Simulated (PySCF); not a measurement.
B(F)2(OH)(HOMe) (CH₅BF₂O₂), SMILES CO.OB(F)F (of its parts, which are bonded in the computed structure), neutral, multiplicity 1.

Geometry: PBE-D3(BJ)/def2-SVP. The structure was generated by enumeration; whether it is a known compound was not checked. The values are those of a single conformer.

Vertical ionisation energy (IE) and electron affinity (EA) in eV. Rows of orbital energies are one-electron estimates. Where ΔSCF, EOM or ADC give a negative EA the extra electron is unbound and the value depends on the basis.

| level | IE | EA |
|---|---|---|
| −ε(HOMO), −ε(LUMO), r2SCAN/def2-TZVP (PySCF) | ? | ? |
| −ε(HOMO), −ε(LUMO), PBE/def2-TZVP (PySCF) | 7.51 | 0.56 |

Problem. Complete the blanks. (Estimate from the structure and the level; the computed values follow.)

Solution. 
- −ε(HOMO), −ε(LUMO), r2SCAN/def2-TZVP (PySCF), IE: 7.91
- −ε(HOMO), −ε(LUMO), r2SCAN/def2-TZVP (PySCF), EA: -0.12
